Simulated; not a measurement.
Consider the substitution at a C–C bond: `CC(C)CF` + `C[NH][SnH2][OH]` → `C[N](C)[SnH2][OH]` + `CCCF`.

Computed with an electronic-structure code on PBE0-D4/def2-TZVP structures; ΔE is electronic, products minus reactants. CCSD(T)/CBS is the MP2 limit (def2-TZVPP, def2-QZVPP) plus CCSD(T) − MP2 in def2-TZVPP, frozen cores. DFT in def2-TZVPP. B3LYP here is the variant with VWN-RPA as its local correlation; programs differ in this. Elements past krypton have def2 core potentials. For Sn outer-core shells are correlated without core-valence functions, which leaves a few kJ/mol of doubt a bond. One conformer a species, not always the lowest.

| level | ΔE (kJ/mol) |
| --- | --- |
| PBE0-D4 | 31.6 |
| B3LYP-D4 | 29.5 |
| CCSD/def2-TZVPP | 34.5 |
| MP2/CBS(def2) | 34.7 |

Task: What does CCSD(T)/CBS give? (An estimate is asked.)

Result: Computed: +33.7 kJ/mol. The listed levels differ from it by -2.1, -4.2, 0.8, 1.0 kJ/mol.

Largest T1 diagnostic among the species: 0.013.

CCSD(T)/CBS has its own doubt, a few kJ/mol and more with outer-core shells, so smaller differences from it don't rank the levels.

Wall times of runs on species here: PBE0-D4/def2-TZVP vibrational analysis (2 runs), 71 s to 3.3 min each. They ran on 4 threads of Arm Neoverse V1 or Intel Xeon Platinum 8175M. Shared hosts; development build.
